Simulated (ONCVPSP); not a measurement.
**Pseudopotential generation for nobelium: ONCV, PBEsol, scalar-relativistic.**

nobelium (No), optimised norm-conserving Vanderbilt (ONCV), made with ONCVPSP 4.0.1 (PBEsol, scalar-relativistic). Core [Xe] 4f14 5d10, reference 5f14 6s2 6p6 7s1 7p1. Waves: 6s+7s: rc 2.05 bohr, ncon 4, nbas 8, qcut 4.7 1/bohr, 2 projectors; 6p+7p: rc 2.95 bohr, ncon 4, nbas 7, qcut 5.2 1/bohr, 2 projectors; d scattering state at 0.32 Ha: rc 2.40 bohr, ncon 4, nbas 8, qcut 4.5 1/bohr, 2 projectors, debl 1 Ha; 5f: rc 1.35 bohr, ncon 4, nbas 9, qcut 10.8 1/bohr, 2 projectors, debl 0.7 Ha. Local part: polynomial inside 1.15 bohr (lpopt 4, dvloc0 0 Ha). Core correction: Teter function fitted to the true core (icmod 2), fcfact 0.6.

In the d channel the program set the typed energies aside and used 0.050, 1.050 Ha.

All-electron outer shells of the reference configuration (PBEsol, scalar-relativistic, ld1.x):

```
shell  level (eV)  outermost node (bohr)  outermost maximum (bohr)
   5d     -148.52                   0.36                      0.65
   6s      -66.24                   0.64                      1.09
   6p      -27.79                   0.73                      1.35
   5f       -7.90                   0.36                      0.79
   7s       -5.39                   1.44                      3.00
   7p       -1.65                   1.93                      4.83
```

(1) Estimate the cutoffs (Ha) at which the residual kinetic energy of the hardest occupied pseudo-wave falls to 1 and 0.1 mHa per electron.

(2) What does a ghost test show?

(3) Which valence shell sets the plane-wave cutoff?

(4) Tests: 5f14 6s2 6p6 7s2 7p0; 5f14 6s2 6p6 7s1 7p0; 5f14 6s2 6p6 7s0 7p0; 5f13 6s2 6p6 6d1 7s2 7p0. Which has the largest error in its energy relative to the reference configuration, and how large is it?

Answers

(1) 55 Ha and 125 Ha.

(2) No bound ghost flagged; GHOST(+) flagged for s at 32.8 eV.

(3) 5f: 55 Ha for 1 mHa per electron, against 9 Ha for 7s.

(4) 5f13 6s2 6p6 6d1 7s2 7p0, with +112 meV (all-electron minus pseudo) on +4.11 eV.

Run time: the ONCVPSP run behind this took 9.6 s of wall time on one thread (processor not recorded).
